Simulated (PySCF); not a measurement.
Isomers of C7H10N2Si, one GFN2-xTB conformer each. Single-point energies are computed at PBE0/pcSseg-1 (PySCF, gas phase, no added dispersion term), electronic only.

| SMILES | GFN2-xTB relative energy (kcal/mol) |
| --- | --- |
| C#CC[Si@@H]1C[C@H](C#N)CN1 | 62.0 |
| C=CCN([SiH3])C1=C[C@H]1C#N | 77.3 |
| C=Nc1ccccc1N[SiH3] | 0.0 |
| [H]/N=C\C[SiH2]c1cccnc1 | 39.7 |
| [H]/N=C\c1cccc(N[SiH3])c1 | 6.0 |
| C#CCN[Si@H]1C[C@H](C#N)C1 | 78.7 |
| C=Cc1nncc(C)c1[SiH3] | 42.8 |

Conformers: `[CH:1]#[C:2][CH2:3][Si@@H:4]1[CH2:5][C@H:6]([C:7]#[N:8])[CH2:9][NH:10]1` with C2–C3–Si4–C5 176°, C3–Si4–C5–C6 -102°, Si4–C5–C6–C7 86°, C5–C6–C9–N10 42°, C6–C9–N10–Si4 -33°; `[CH2:1]=[CH:2][CH2:3][N:4]([SiH3:5])[C:6]1=[CH:7][C@H:8]1[C:9]#[N:10]` with C1–C2–C3–N4 -2°, C2–C3–N4–Si5 -91°, C3–N4–C6–C7 7°; `[CH2:1]=[N:2][c:3]1[cH:4][cH:5][cH:6][cH:7][c:8]1[NH:9][SiH3:10]` with C1–N2–C3–C4 1°, C7–C8–N9–Si10 179°; `[H]/[N:1]=[CH:2]\[CH2:3][SiH2:4][c:5]1[cH:6][cH:7][cH:8][n:9][cH:10]1` with N1–C2–C3–Si4 -101°, C2–C3–Si4–C5 67°, C3–Si4–C5–C6 -62°; `[H]/[N:1]=[CH:2]\[c:3]1[cH:4][cH:5][cH:6][c:7]([NH:8][SiH3:9])[cH:10]1` with N1–C2–C3–C4 -179°, C6–C7–N8–Si9 180°; `[CH:1]#[C:2][CH2:3][NH:4][Si@H:5]1[CH2:6][C@H:7]([C:8]#[N:9])[CH2:10]1` with C2–C3–N4–Si5 157°, C3–N4–Si5–C6 -171°, N4–Si5–C6–C7 120°, Si5–C6–C7–C8 107°, C6–C7–C10–Si5 10°, N4–Si5–C10–C7 -117°; `[CH2:1]=[CH:2][c:3]1[n:4][n:5][cH:6][c:7]([CH3:8])[c:9]1[SiH3:10]` with C1–C2–C3–N4 0°.

Task: What does PBE0/pcSseg-1 give for the same structures?

Result: 
```tsv
SMILES	PBE0/pcSseg-1 E (Eh)	PBE0/pcSseg-1 (kcal/mol)	GFN2-xTB (kcal/mol)	point group
[H]/N=C\c1cccc(N[SiH3])c1	-671.12664	0.0	6.0	near Cs
C=Nc1ccccc1N[SiH3]	-671.12216	2.8	0.0	–
[H]/N=C\C[SiH2]c1cccnc1	-671.10633	12.7	39.7	C1
C#CC[Si@@H]1C[C@H](C#N)CN1	-671.07189	34.4	62.0	C1
C=Cc1nncc(C)c1[SiH3]	-671.05902	42.4	42.8	Cs
C#CCN[Si@H]1C[C@H](C#N)C1	-671.03275	58.9	78.7	C1
C=CCN([SiH3])C1=C[C@H]1C#N	-671.00148	78.5	77.3	C1
```

GFN2-xTB puts C=Nc1ccccc1N[SiH3] lowest instead; measured from each level's own lowest isomer, the values differ by up to 27.6 kcal/mol (C#CC[Si@@H]1C[C@H](C#N)CN1: 62.0 against 34.4). As drawn, the lowest has an aromatic ring, a C=N bond and an N–H bond, which the highest lacks; the highest has a three-membered ring, a C≡N group and a C=C bond outside aromatic rings, which the lowest lacks.

Task: Which frontier levels, dipoles and rotational constants go with these structures?

Result: 
```json
{"SMILES": "[H]/N=C\\c1cccc(N[SiH3])c1", "HOMO (eV, PBE0/pcSseg-1)": "-6.35", "LUMO (eV)": "-1.37", "dipole (D)": "4.04", "A, B, C (MHz)": "1617, 810.9, 543.4"}
{"SMILES": "C=Nc1ccccc1N[SiH3]", "HOMO (eV, PBE0/pcSseg-1)": "-5.92", "LUMO (eV)": "-1.84", "dipole (D)": "2.41", "A, B, C (MHz)": "2096, 991.2, 678.9"}
{"SMILES": "[H]/N=C\\C[SiH2]c1cccnc1", "HOMO (eV, PBE0/pcSseg-1)": "-7.40", "LUMO (eV)": "-1.13", "dipole (D)": "1.40", "A, B, C (MHz)": "2044, 755.9, 598.9"}
{"SMILES": "C#CC[Si@@H]1C[C@H](C#N)CN1", "HOMO (eV, PBE0/pcSseg-1)": "-6.99", "LUMO (eV)": "0.49", "dipole (D)": "4.07", "A, B, C (MHz)": "2015, 732.5, 668.9"}
{"SMILES": "C=Cc1nncc(C)c1[SiH3]", "HOMO (eV, PBE0/pcSseg-1)": "-6.48", "LUMO (eV)": "-1.62", "dipole (D)": "3.77", "A, B, C (MHz)": "1468, 1134, 647.2"}
{"SMILES": "C#CCN[Si@H]1C[C@H](C#N)C1", "HOMO (eV, PBE0/pcSseg-1)": "-7.33", "LUMO (eV)": "0.00", "dipole (D)": "4.92", "A, B, C (MHz)": "4175, 444.7, 442.0"}
{"SMILES": "C=CCN([SiH3])C1=C[C@H]1C#N", "HOMO (eV, PBE0/pcSseg-1)": "-6.68", "LUMO (eV)": "-0.08", "dipole (D)": "5.47", "A, B, C (MHz)": "1869, 764.1, 620.7"}
```

Time and hardware: 7 timed runs behind this (PBE0/pcSseg-1 NMR shielding; inputs of 20 atoms) took 42 s to 3.1 min of wall time each (median 75 s), on one thread of various Arm Neoverse and Intel Xeon processors (where recorded). Some hosts were shared, so the times are rough.
